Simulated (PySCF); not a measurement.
Isomers C10H9F:

A. `FC1=Cc2ccccc2CC1`
B. `InChI=1S/C10H9F/c1-4-6-10(8-11)7-9(3)5-2/h2,8H,3,7H2,1H3/b10-8+`
C. SMILES CC#Cc1cccc(C)c1F
D. `F[C@H]1C=Cc2ccccc2C1`
E. SMILES C12=C(C=C(C)C=C1)C(F)=CC2

Spectrum 1. ¹H NMR (500 MHz, computed): δ 7.15 (m, 1H), 5.88 (m, 1H), 5.80 (m, 1H), 2.63 (s, 2H), 2.60 (s, 1H), 2.24 (s, 3H). ¹³C{¹H} NMR (computed): δ 165.7 (CH), 135.6 (C), 133.1 (CH2), 110.1 (C), 104.3 (C), 88.1 (C), 87.9 (CH), 79.3 (C), 44.3 (CH2), 5.9 (CH3).

Spectrum 2. ¹H NMR (500 MHz, computed): δ 7.63 (d, 1H), 7.63 (m, 1H), 7.40 (d, 1H), 5.96 (m, 1H), 3.39 (m, 2H), 2.59 (s, 3H). ¹³C{¹H} NMR (computed): δ 172.2 (C), 145.5 (C), 142.8 (C), 141.9 (C), 131.9 (CH), 129.8 (CH), 124.0 (CH), 114.2 (CH), 35.7 (CH2), 24.3 (CH3).

Spectrum 3. ¹H NMR (500 MHz, computed): δ 7.48 (m, 1H), 7.38 (m, 1H), 7.37 (m, 1H), 7.25 (d, 1H), 6.36 (m, 1H), 2.98 (m, 2H), 2.60 (m, 2H). ¹³C{¹H} NMR (computed): δ 175.3 (C), 138.5 (C), 136.9 (C), 132.9 (CH), 132.7 (CH), 131.9 (CH), 131.5 (CH), 112.3 (CH), 33.3 (CH2), 29.2 (CH2).

Spectrum 4. ¹H NMR (500 MHz, computed): δ 7.55 (m, 1H), 7.35 (m, 1H), 7.23 (m, 1H), 2.46 (s, 3H), 2.32 (s, 3H). ¹³C{¹H} NMR (computed): δ 172.7 (C), 138.4 (CH), 135.3 (CH), 131.3 (C), 128.6 (CH), 117.2 (C), 101.9 (C), 80.9 (C), 17.9 (CH3), 6.0 (CH3).

Spectrum 5. ¹H NMR (500 MHz, computed): δ 7.59 (m, 1H), 7.57 (m, 1H), 7.57 (m, 1H), 7.48 (m, 1H), 7.13 (m, 1H), 6.45 (m, 1H), 5.27 (m, 1H), 3.40 (m, 1H), 2.96 (m, 1H). ¹³C{¹H} NMR (computed): δ 141.7 (CH), 139.3 (C), 136.7 (C), 134.8 (CH), 134.2 (CH), 133.3 (CH), 132.3 (CH), 130.1 (CH), 85.5 (CH), 38.7 (CH2).

Theoretical values (PySCF 2.14): GIAO PBE0/pcSseg-1 shieldings, coordinates at the GFN2-xTB level. One conformer, fast rotation and ring inversion assumed for equivalent nuclei, non-relativistic Hamiltonian, no solvent model.

Shifts are taken against calculated references (same method and geometry level): ¹H (σ = 31.72 ppm) and ¹³C (σ = 186.93 ppm) vs TMS. Splittings of carbon signals by F and P are missing where no couplings were computed. Where no couplings were computed, multiplicities follow the n + 1 count of equivalent neighbours, and m marks all less simple cases (inequivalent or close neighbours, rings, F or P nearby). Shifts are as computed. Against solution values, carbons near 30 ppm lie about +3 ppm off and those near 130 ppm about +5 ppm. Of 1211 compounds with measured shifts, 218 miss one by over three times the rms of a fit or turn the order of signals round; such compounds aren't used in these exercises.

Question: Match each spectrum to its structure.

Answer: 1–B, 2–E, 3–A, 4–C, 5–D.

- Spectrum 1 (B): 10 ¹³C signals; δC 135.6 is a fully substituted alkene carbon; δC 133.1 is a terminal =CH2 carbon.
- Spectrum 2 (E): 10 ¹³C signals; δC 131.9 is an aromatic CH; δC 129.8 is an aromatic CH.
- Spectrum 3 (A): 10 ¹³C signals; δC 132.9 is an aromatic CH; δC 132.7 is an aromatic CH.
- Spectrum 4 (C): 10 ¹³C signals; δC 172.7 is an aromatic carbon bearing fluorine; δC 138.4 is an aromatic CH.
- Spectrum 5 (D): 10 ¹³C signals; δC 141.7 is an alkene CH; δC 134.8 is an aromatic CH.

Cost: 5 timed runs behind this (PBE0/pcSseg-1 NMR shielding; inputs of 20 atoms) took 35 to 69 s of wall time each (median 49 s), on one thread of various Arm Neoverse and Intel Xeon processors (where recorded). Some hosts were shared with other jobs, which can slow a run.
